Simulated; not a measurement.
An input meant for C8H14In2⁺, that is (Me2In-mu-CCH)2 with one electron fewer (charge 1, doublet).

```yaml
crystal:
  periodic: [false, false, false]
  atoms:
    - {symbol: In, position_ang: [-0.945828, 1.453215, 0.569608]}
    - {symbol: C, position_ang: [-1.255930, 1.145446, 2.619110]}
    - {symbol: C, position_ang: [-1.431532, 2.517267, -1.214714]}
    - {symbol: C, position_ang: [-1.394746, -0.870757, -0.223148]}
    - {symbol: C, position_ang: [-2.607015, -1.513347, -0.492792]}
    - {symbol: In, position_ang: [0.903206, -1.191292, -0.599602]}
    - {symbol: C, position_ang: [1.366272, -2.523833, 1.176182]}
    - {symbol: C, position_ang: [1.226564, -1.222202, -2.621652]}
    - {symbol: C, position_ang: [1.371647, 1.002082, 0.159771]}
    - {symbol: C, position_ang: [2.367150, 1.519661, 0.215189]}
    - {symbol: H, position_ang: [-0.873489, 0.105610, 3.066984]}
    - {symbol: H, position_ang: [-0.776701, 2.010703, 2.969743]}
    - {symbol: H, position_ang: [-2.397283, 1.181006, 2.868007]}
    - {symbol: H, position_ang: [-1.010642, 3.540086, -1.243452]}
    - {symbol: H, position_ang: [-0.782010, 1.946786, -2.011625]}
    - {symbol: H, position_ang: [-2.504090, 2.614950, -1.448846]}
    - {symbol: H, position_ang: [-3.320906, -2.087058, -0.701225]}
    - {symbol: H, position_ang: [1.000646, -1.998490, 2.097814]}
    - {symbol: H, position_ang: [2.488253, -2.555505, 1.263428]}
    - {symbol: H, position_ang: [1.033305, -3.243931, 1.048776]}
    - {symbol: H, position_ang: [2.501662, -1.250900, -2.828846]}
    - {symbol: H, position_ang: [0.685101, -0.395110, -2.923628]}
    - {symbol: H, position_ang: [0.821567, -2.028162, -3.020043]}
    - {symbol: H, position_ang: [3.413480, 2.295645, 0.377037]}
basis:
  gaussian: {orbitals: def2-TZVP, fitting: {mean_field: def2-universal-jkfit}}
total_charge: 1
magnetization: {spin_polarized: true, initial_magnetization: 1}
hamiltonian: {xc: {name: SPW92}}
scf: {omitted_lower_state_checks: [starts]}
relax: {f_tol: 0.0001, max_steps: 3}
```

```sh
$ dft run in.yaml --threads 2 --pin off --events-out ev --progress --plain --max-ram 22528MiB --backend cuda --devices 0, --max-vram 18GiB
```

Output, abridged:

```
Functional definition: SPW92
1288 factors; integrals over basis functions are off by at most 5.9e-1 eV
mean field evaluation 1: about -18692.3193 eV, gradient 1.2e2 eV
mean field evaluation 2: about -18447.3953 eV, gradient 2.0e2 eV
mean field evaluation 4: about -18754.9784 eV, gradient 2.2e1 eV
mean field evaluation 8: about -18758.6262 eV, gradient 3.9e0 eV
mean field evaluation 16: about -18758.7346 eV, gradient 2.5e-2 eV
mean field evaluation 32: about -18758.7346 eV, gradient 2.9e-4 eV
mean field -18758.73464664 eV, -689.3707831369 hartree, gradient 1.5e-5 eV, S^2 0.752341; 0 other end points of the search recorded, 0 dependent functions left out
reference -18758.73471026 eV, -689.3707854751 hartree; 52, 51 occupied and 380, 381 virtual orbitals, 1288 factors
relax step   1: F+E_penalty+E_count = -18758.73464664 eV  Δ(F+E_penalty+E_count) = +0.000e0 eV  max|allowed force component| = 2.208e1 eV/Å  Δτ_max = 0.0000 Å  (53 SCF iters, accepted)
1288 factors; integrals over basis functions are off by at most 4.5e-1 eV
mean field -18765.55639270 eV, -689.6214776806 hartree, gradient 4.6e-5 eV, S^2 0.751843; 0 other end points of the search recorded, 0 dependent functions left out
reference -18765.55645482 eV, -689.6214799636 hartree; 52, 51 occupied and 380, 381 virtual orbitals, 1288 factors
relax step   2: F+E_penalty+E_count = -18765.55639270 eV  Δ(F+E_penalty+E_count) = -6.822e0 eV  max|allowed force component| = 3.240e0 eV/Å  Δτ_max = 0.1948 Å  (48 SCF iters, accepted)
1288 factors; integrals over basis functions are off by at most 4.5e-1 eV
mean field -18765.82595374 eV, -689.6313838664 hartree, gradient 2.7e-5 eV, S^2 0.751900; 0 other end points of the search recorded, 0 dependent functions left out
reference -18765.82601600 eV, -689.6313861542 hartree; 52, 51 occupied and 380, 381 virtual orbitals, 1288 factors
relax step   3: F+E_penalty+E_count = -18765.82595374 eV  Δ(F+E_penalty+E_count) = -2.696e-1 eV  max|allowed force component| = 6.661e-1 eV/Å  Δτ_max = 0.1749 Å  (43 SCF iters, accepted)
Error: geometry relaxation did not converge after 3 steps: max|allowed force component| = 6.66e-1 eV/Å (threshold 1.0e-4). Raise `relax.max_steps` over both its present limit and 3, loosen `relax.f_tol`, or start from a geometry closer to equilibrium. Where this run's directory can be resumed (`checkpoint.write`), a resume goes on for up to `relax.max_steps` more
```

(1) What is wrong with this run?

Results:

(1) The relaxation is allowed too few steps for its threshold. The SCF steps converged, but the relaxation ran out of steps.

The calculation behind this (24 atoms in its input) lasted 14 s of wall time on one NVIDIA H100 GPU, with 2 threads of AMD EPYC 7R13. The host and GPU were shared with other jobs. The program was a development build.
